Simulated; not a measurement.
Starting geometry of a relaxation: Li(Me) (intended: SMILES [Li][CH3]), all coordinates scaled by 0.88.

```xyz
5

Li    -1.0992    -0.6599    -0.9220
C      0.0716     0.0462     0.0651
H      0.5855    -0.5979     0.5665
H     -0.2794     0.6560     0.7226
H      0.7215     0.5556    -0.4323
```
Charge 0, spin multiplicity 1.

Problem. Describe the outcome of relaxing it with frozen-core CCSD(T)/def2-TZVP, restricted.

Solution. After 6 energy evaluations the energy has fallen by 157.6 kJ/mol and the intended bonds are there. The end point (C3v): minimum.

Final geometry:
Distances (Å): Li1–C2 1.976, C2–H3 1.101, C2–H4 1.101, C2–H5 1.101; angles (°): Li1–C2–H3 113.0, Li1–C2–H4 113.1, Li1–C2–H5 113.0, H3–C2–H4 105.7, H3–C2–H5 105.7, H4–C2–H5 105.7.

Frozen core orbitals: 1, fewer than the noble-gas cores hold. Bonds are judged by distance (1.2 times the sum of covalent radii, 1.32 for bridging hydrogen, 1.5 where pieces are held stiffly; atoms across a flat four-ring of two O, N, S or halogen bridges, and doubly bridged s-block atoms, are not joined).
